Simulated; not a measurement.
Species: Nb3+. Configuration: [Kr] 4d1.75 4f0.25 (fractional occupations, a model configuration).

Calculated with a radial shooting solver on a logarithmic mesh with Libxc functionals: scalar-relativistic Kohn-Sham, LDA (Slater exchange, VWN5 correlation), spin-polarised, spherical densities, point nucleus; open shells are filled with parallel spins first (spin-orbit coupling, left out, can overturn this in heavy ions).

Energy parts (eV):
| part | energy |
|---|---|
| total | -103776.038 |
| kinetic | 106822.807 |
| electron-nucleus | -248889.433 |
| Hartree | 41381.957 |
| exchange-correlation | -3091.369 |

Orbitals (lengths in bohr, moments of r in powers of bohr; r(max) is where P^2 peaks):
1s up: occ. 1; eigenvalue (eV) -18815.09; <r> 0.03613; r(max) 0.02352; <r^4> 8.017e-06
1s down: occ. 1; eigenvalue (eV) -18815.09; <r> 0.03613; r(max) 0.02352; <r^4> 8.017e-06
2s up: occ. 1; eigenvalue (eV) -2661.378; <r> 0.1582; r(max) 0.1334; <r^4> 0.001499
2s down: occ. 1; eigenvalue (eV) -2661.171; <r> 0.1582; r(max) 0.1334; <r^4> 0.001499
2p up: occ. 3; eigenvalue (eV) -2381.772; <r> 0.1378; r(max) 0.1065; <r^4> 0.001073
2p down: occ. 3; eigenvalue (eV) -2381.612; <r> 0.1378; r(max) 0.1065; <r^4> 0.001073
3s up: occ. 1; eigenvalue (eV) -471.1748; <r> 0.4440; r(max) 0.3960; <r^4> 0.07939
3s down: occ. 1; eigenvalue (eV) -471.0251; <r> 0.4440; r(max) 0.3960; <r^4> 0.07932
3p up: occ. 3; eigenvalue (eV) -379.8053; <r> 0.4464; r(max) 0.3895; <r^4> 0.08832
3p down: occ. 3; eigenvalue (eV) -379.6419; <r> 0.4463; r(max) 0.3895; <r^4> 0.08819
3d up: occ. 5; eigenvalue (eV) -229.9879; <r> 0.4331; r(max) 0.3337; <r^4> 0.1003
3d down: occ. 5; eigenvalue (eV) -229.7657; <r> 0.4330; r(max) 0.3337; <r^4> 0.09999
4s up: occ. 1; eigenvalue (eV) -91.1661; <r> 1.145; r(max) 1.026; <r^4> 3.305
4s down: occ. 1; eigenvalue (eV) -90.0068; <r> 1.141; r(max) 1.024; <r^4> 3.268
4p up: occ. 3; eigenvalue (eV) -66.8596; <r> 1.269; r(max) 1.113; <r^4> 5.265
4p down: occ. 3; eigenvalue (eV) -65.5900; <r> 1.265; r(max) 1.110; <r^4> 5.207
4d up: occ. 1.75; eigenvalue (eV) -32.6962; <r> 1.692; r(max) 1.393; <r^4> 19.23
4d down: occ. 0; eigenvalue (eV) -31.2802; <r> 1.694; r(max) 1.386; <r^4> 19.66
4f up: occ. 0.25; eigenvalue (eV) -11.1404; <r> 3.948; r(max) 3.414; <r^4> 533.7
4f down: occ. 0; eigenvalue (eV) -10.4057; <r> 4.239; r(max) 3.721; <r^4> 696.2

The highest occupied level is 4f up at -11.140 eV. The configuration is held as typed, so some empty levels lie below it. Summed over all electrons, <r^2> = 28.63 bohr^2, which gives a Langevin (diamagnetic) susceptibility term of -22.7 x 10^-6 cm^3/mol.

The calculation behind this took 0.26 s of wall time on one thread (processor not recorded).
